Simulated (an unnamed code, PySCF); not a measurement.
Gas-phase reaction 5 R1 → P1, each structure at its B3LYP-D3(BJ)/def2-TZVP stationary point, reached from a drawn start (curvature not checked).
R1: H2O (SMILES O), charge 0, multiplicity 1.
P1, H10O5 (SMILES O.O.O.O.O) (charge 0, multiplicity 1):
```xyz
15

O      1.7767     0.0760    -0.3496
H      1.1310     0.7463    -0.6252
H      1.4997    -0.6955    -0.8776
O     -0.8817     0.9822    -1.0781
H     -1.3740     1.7279    -1.4327
H     -1.2319     0.8128    -0.1646
O      0.0672    -1.5020    -1.9549
H     -0.4533    -0.6832    -1.8488
H      0.1411    -1.6583    -2.9009
H     -2.1334    -0.3284     1.5999
O     -1.5803     0.4454     1.4534
H     -0.7007     0.2260     1.8500
H      1.3509    -0.1764     1.3146
O      0.9161    -0.2315     2.2014
H      1.4727     0.2586     2.8134
```

P less R. No zero-point or thermal terms. One arrangement of each flexible species, with no search for the lowest. No counterpoise correction.

Cores are frozen in the correlated methods. CBS(a, b) extrapolates the correlation energy as X⁻³ and adds the Hartree–Fock energy of set b.

Run with the unnamed code (Gaussian orbitals); PySCF for the D3/D4 terms. No computed number here is a measurement.

Problem. What reaction energy does B3LYP-D3(BJ)/def2-TZVPPD give?

Solution. -36.8 kcal/mol

Problem. Predict the reaction energy from B2PLYP-D4/def2-TZVPPD.

Solution. -35.6 kcal/mol

Problem. What reaction energy does MP2/CBS(aug-cc-pVTZ, aug-cc-pVQZ) + ΔCCSD(T)/aug-cc-pVDZ give?

Solution. -35.3 kcal/mol

The unnamed code is a first-principles code.
